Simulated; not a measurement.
All-electron atom: the iridium ion Ir4+ in [Xe] 4f14 5d5 (the NIST ground configuration).

Method: scalar-relativistic Kohn-Sham, PBE, spin-polarised, spherical densities, finite nucleus; open shells are filled with parallel spins first (spin-orbit coupling, left out, can overturn this in heavy ions); Fermi nuclear charge, rms radius 5.4032 fm; computed with a radial shooting solver on a logarithmic mesh with Libxc functionals.

Energy parts (hartree):
| part | energy |
|---|---|
| total | -17820.5660 |
| kinetic | 19803.7888 |
| electron-nucleus | -44087.0610 |
| Hartree | 6807.4451 |
| exchange-correlation | -344.7389 |

Orbitals (lengths in bohr, moments of r in powers of bohr; <r^-3> diverges for s and p1/2; r(max) is where P^2 peaks; r(90%) holds 90 % of the orbital's charge):
orbital  occ.  eigenvalue (hartree)   r(max)      <r^2>  <r^-3>  r(90%)
1s up       1             -2798.379  0.01082  0.0004196       -  0.0318
1s down     1             -2798.379  0.01082  0.0004196       -  0.0318
2s up       1             -491.0073  0.06230   0.006419       -   0.114
2s down     1             -490.9935  0.06230   0.006419       -   0.114
2p up       3             -426.9149  0.05138   0.005363   23040   0.108
2p down     3             -426.9037  0.05138   0.005363   23040   0.108
3s up       1             -116.1727   0.1757    0.04149       -   0.279
3s down     1             -116.1679   0.1757    0.04148       -   0.279
3p up       3             -97.42210   0.1745    0.04244    5218   0.286
3p down     3             -97.41672   0.1745    0.04243    5218   0.286
3d up       5             -76.75151   0.1421    0.03516   657.5   0.269
3d down     5             -76.74176   0.1421    0.03516   657.5   0.269
4s up       1             -26.14940   0.3972     0.2023       -   0.607
4s down     1             -26.13632   0.3973     0.2023       -   0.607
4p up       3             -19.99665   0.4174     0.2307    1238   0.654
4p down     3             -19.98452   0.4175     0.2307    1237   0.654
4d up       5             -12.43168   0.4262     0.2648   135.2   0.715
4d down     5             -12.41743   0.4263     0.2644   135.3   0.714
4f up       7              -4.02525   0.3950     0.3514   24.97   0.870
4f down     7              -4.00190   0.3949     0.3457   25.13   0.862
5s up       1              -5.35666   0.8917      1.066       -    1.39
5s down     1              -5.24930   0.8865      1.050       -    1.38
5p up       3              -3.75875    1.002      1.410   201.6    1.62
5p down     3              -3.62367   0.9940      1.390   208.1    1.61
5d up       5              -1.91446    1.254      2.490   13.87    2.20
5d down     0              -1.75861    1.242      2.534   14.01    2.23

The highest occupied level is 5d up at -52.095 eV. The spin density at the nucleus is -32.21 e/bohr^3 (1s -0.26, 2s -3.20, 3s 0.17, 4s 3.62, 5s -32.55). Summed over all electrons, <r^2> = 33.02 bohr^2, which gives a Langevin (diamagnetic) susceptibility term of -26.1 x 10^-6 cm^3/mol. The electron density at the nucleus is 1.948e+06 e/bohr^3 (large components only). For comparison, the ionisation energy in NIST's Atomic Spectra Database is 57 eV (theoretical). In exact Kohn-Sham theory the highest level is minus the ionisation energy, but local and semilocal functionals leave it too shallow, through self-interaction and a potential that decays too fast; potentials with the right tail come closer. Spin moment in Bohr magnetons: 5.

Timing: the calculation behind this took 0.36 s of wall time on one thread (processor not recorded).
